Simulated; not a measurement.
## Which isomer of CH2BFS gives these data?

These gas-phase data were calculated for one isomer of CH2BFS at B3LYP-D3(BJ)/def2-SVP (harmonic, unscaled wavenumbers; equilibrium rotational constants with average atomic masses):

```
rotational constants            : 46.28, 2.463, 2.339 GHz
all wavenumbers above 1500 cm⁻¹ : 3064, 2652
```

Candidates:

(1) `FCB=S`, a singlet
(2) `FB1CS1`, a singlet
(3) `FBC=S`, a singlet

Which structure fits?

Candidate (3). The band at 2652 cm⁻¹ lies where the B–H stretch is expected; (1), (2) have no mode between 2350 and 2900 cm⁻¹.

The same quantities for all candidates:

```
     rotational constants (GHz)  wavenumbers above 1500 cm⁻¹  E above the lowest, B3LYP-D3(BJ)/def2-SVP (kcal/mol)
(1)          33.7, 2.367, 2.243             3059, 3015, 1509                                                  24.6
(2)         13.01, 4.686, 3.526             3188, 3102, 1552                                                   0.0
(3)         46.28, 2.463, 2.339                   3064, 2652                                                  20.9
```

Each candidate is one conformer. Programs: an electronic-structure code.

Run times: 6 timed runs behind this (inputs of 6 atoms) needed 6.3 to 26 s of wall time each (median 17 s), on 2 threads of Arm Neoverse V1. Launch command: `dft run input.yaml --threads 2 --pin off --max-ram 4350MiB --events-out events.jsonl --progress --plain --runs-dir runs`. The hosts were shared with other jobs. The program was a development build.
